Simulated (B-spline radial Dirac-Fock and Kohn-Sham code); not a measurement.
## Cl⁷⁺: non-radiative channels of the 1s vacancy

System: Cl⁷⁺ in the configuration [He] 2s2 2p6, inside a Watson sphere of charge -7 and radius 2.2 Å (a model of the Madelung potential; inside it an electron's potential energy is raised by 45.8 eV).

Level of theory: a relativistic independent-particle model: LDA orbitals of the hole state, radiative multipoles to third order, Auger rates from the Coulomb interaction with a continuum orbital, Dirac-Fock energies; an atomic code on a B-spline grid. Kinetic energies are configuration averages from the vacuum level; the two-hole energies are estimated from single-hole states. In a light atom the jj labels are a bookkeeping device: LS coupling regroups the channels of one nl pair.

```
transition  kinetic energy (eV)  width (meV)  share (%)
    K-L1L1               2137.5         38.7        7.9
    K-L1L2               2210.8         43.6        8.9
    K-L1L3               2212.5         83.8       17.1
    K-L2L2               2270.8         8.07        1.6
    K-L2L3               2275.7          202       41.1
    K-L3L3               2276.5          115       23.4
```

The listed channels hold 100 % of the non-radiative rate. Summed by principal shells, of 0.490 eV in all: KLL 100.0 %.

Values without a named source are computed, but for edge energies of neutral atoms, which are taken from tables.
